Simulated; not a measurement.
Two structures of C₂H₇AlOS, closed shell, reached by relaxing down either side of one saddle point (PBE0-D4/def2-TZVP). Energies are electronic, without zero-point energy. Basis: def2-TZVPP and def2-QZVPP; cores frozen in the correlated methods. Extrapolation: Hartree–Fock as exp(−7.88 √X), correlation as X^−2.97. First:

```tsv
atom	x (Å)	y (Å)	z (Å)
Al1	-0.8729	0.1633	0.1886
O2	0.3800	1.0595	-0.5011
C3	1.7226	0.8036	-0.7881
S4	-2.7812	1.2098	0.3443
H5	-2.2744	2.3228	-0.2147
C6	-0.6575	-1.6649	0.8046
H7	2.3649	1.5125	-0.2547
H8	2.0316	-0.2108	-0.5038
H9	1.9091	0.9235	-1.8606
H10	-1.5799	-2.0551	1.2412
H11	-0.3710	-2.3272	-0.0180
H12	0.1287	-1.7372	1.5623
```

Second:

```xyz
12
angstrom
Al -1.3312 0.0662 0.4050
O -0.0125 0.8309 -0.7996
C 1.4170 0.9059 -0.7594
S -2.6061 1.6612 0.4845
H -0.4622 1.7062 -0.8245
C -0.6802 -1.7044 0.8664
H 1.7464 1.5211 0.0798
H 1.7858 -0.1106 -0.6398
H 1.7843 1.3192 -1.6983
H -1.4074 -2.2411 1.4793
H -0.4874 -2.3039 -0.0283
H 0.2534 -1.6507 1.4350
```

Problem. Which bonds change from the first to the second?

Solution. C₂H₇AlOS ([CH3][O][Al]([CH3])[SH]) → CH₃AlS ([CH3][Al][S]) + CH₄O ([CH3][OH]) (still joined by a long Al–O bond); bonds formed: O2–H5; bonds broken: S4–H5; bonds weakened to dative contacts: Al1–O2.

Problem. Give the saddle point's structure and its height above each. (To be estimated.)

Solution. By the calculation: 34.04 kcal/mol above the first and 5.59 kcal/mol above the second (CCSD(T) at an estimated basis limit (MP2 extrapolated from triple and quadruple zeta, plus CCSD(T) − MP2 in triple zeta)).
Al1  (-1.120, -0.032, 0.324)
O2  (0.066, 0.752, -0.848)
C3  (1.452, 1.046, -0.808)
S4  (-2.223, 1.740, 0.321)
H5  (-0.721, 1.603, -0.616)
C6  (-0.780, -1.841, 0.920)
H7  (1.682, 1.719, 0.024)
H8  (2.015, 0.119, -0.686)
H9  (1.747, 1.519, -1.746)
H10  (-1.575, -2.200, 1.577)
H11  (-0.707, -2.524, 0.069)
H12  (0.164, -1.901, 1.470)
(Å)

The T1 diagnostic stays at or below 0.014.

Labels in which every atom is bracketed show which atoms are joined, not bond orders.

For scale, one of the runs: CCSD(T)/def2-TZVPP, 275 basis functions, launched by `dft run in.yaml --threads 8 --pin off --events-out ev --progress --plain --max-ram 19148MiB`. Hardware: 8 CPU threads of a Oxide Virtual Turin-like, shared host. Wall time 60 s; peak host memory 7.2 GiB.
